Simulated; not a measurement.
The gradient vanishes at this geometry of CaF2.

```xyz
3

Ca     0.0000     0.0000     0.0000
F      0.0000     0.0000     2.0187
F      0.0000     0.0000    -2.0187
```
Charge 0, spin multiplicity 1.

Problem. Minimum or saddle, according to PBE-D3(BJ)/def2-TZVP, restricted?

Solution. Saddle of order 2, 76i, 76i cm⁻¹. Modes (cm⁻¹): 76i, 76i, 480, 581. The lowest imaginary mode moves mainly F2, F3, Ca1. Stepping along it and relaxing lowers the energy by 4.85 kJ/mol: the bonds are kept, in a shape that is bent, 139° (that point against this one: sorted bond angles differing by up to 41°), and the point group is then C2v (minimum). The finite-difference Hessian keeps the D3 coordination weights fixed.
